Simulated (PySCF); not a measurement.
Cost against size for one kind of job: GIAO PBE0/pcSseg-1 NMR shielding, non-relativistic, gas phase (PySCF 2.14.0, density-fitted response routines); work: shieldings, charges and field gradients. Hardware: an Arm Neoverse N1 with one thread, on a shared host. The host was shared with other jobs, so the times are rough. Peak memory is the resident size of the whole Python process, interpreter and libraries included.

```tsv
species (SMILES)	atoms	electrons	basis functions	SCF cycles	wall time	peak memory
[NH3+][BH2-]B(O)O	12	40	120	13	18 s	0.52 GiB
CCN[SiH2]S	14	58	144	12	27 s	0.70 GiB
N[Si@H](P)CC[SiH3]	18	74	183	12	52 s	0.84 GiB
O=C/C=C(/F)[SiH2]OC=O	14	76	185	14	?	?
CC[Si@H](F)[GeH2][CH3]	17	84	188	11	55 s	0.90 GiB
CCC[Se][SiH2]N	17	84	188	12	58 s	0.98 GiB
C=C=C(C#[C][GeH3])C(=O)O	15	90	207	14	73 s	1.0 GiB
O=CCC[SiH2][SiH2][GeH3]	19	98	217	12	84 s	1.1 GiB
O=CCC[SiH2][GeH2][SiH3]	19	98	217	12	?	?
O=CC[CH2][GeH2][SiH2][SiH3]	19	98	217	12	91 s	0.98 GiB
C#C[Si@](N)([SiH3])CCC=O	20	84	222	15	?	?
B[Si@@H](BN[SiH3])C[SiH2][SiH3]	23	94	239	14	1.8 min	1.1 GiB
```

Question: Estimate the withheld figures.

Answer: `O=C/C=C(/F)[SiH2]OC=O`: 53 s, 0.83 GiB; `O=CCC[SiH2][GeH2][SiH3]`: 90 s, 1.1 GiB; `C#C[Si@](N)([SiH3])CCC=O`: 92 s, 1.1 GiB.

Question: With all rows, how does the wall time grow with the number of basis functions N?

Answer: A straight line through log(time) against log(N) has slope 2.7 between N = 120 and 239, and the rows scatter about it by a factor of about 1.0 (standard error of the fit). This is a fit to these rows, whose iteration counts differ, not the method's formal scaling.

Question: Which species took longest, and how many times the shortest run?

Answer: `B[Si@@H](BN[SiH3])C[SiH2][SiH3]`, at 1.8 min: about 6 times the shortest (18 s).
